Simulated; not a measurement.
Species: Es77+. Configuration: [Ar] 3d4.

Method: non-relativistic Kohn-Sham, LDA (Slater exchange, Perdew-Wang correlation), spin-unpolarised, spherical densities, point nucleus; relativity is left out, which matters for an element this heavy; computed with a radial shooting solver on a logarithmic mesh with Libxc functionals.

Energy parts (hartree):
total: -23753.3568
kinetic: 23750.9482
electron-nucleus: -49784.5078
Hartree: 2521.1751
exchange-correlation: -240.9722

Orbitals (lengths in bohr, moments of r in powers of bohr; <r^-3> diverges for s and p1/2):
| orbital | occ. | eigenvalue (hartree) | <1/r> | <r^-3> | <r^2> |
|---|---|---|---|---|---|
| 1s | 2 | -4525.427 | 98.41 | - | 0.0003114 |
| 2s | 2 | -978.2645 | 23.57 | - | 0.004688 |
| 2p | 6 | -957.6902 | 23.59 | 35780 | 0.003430 |
| 3s | 2 | -392.1793 | 9.842 | - | 0.02558 |
| 3p | 6 | -383.3419 | 9.806 | 9220 | 0.02298 |
| 3d | 4 | -368.4420 | 9.718 | 1704 | 0.01687 |

The highest occupied level is 3d at -10025.8 eV. The density falls to 0.001 e/bohr^3 at r = 0.46 bohr. Virial ratio -V/T = 2.00010. Summed over all electrons, <r^2> = 0.2870 bohr^2, which gives a Langevin (diamagnetic) susceptibility term of -0.227 x 10^-6 cm^3/mol.

The run behind this took 0.05 s on one thread (processor not recorded).
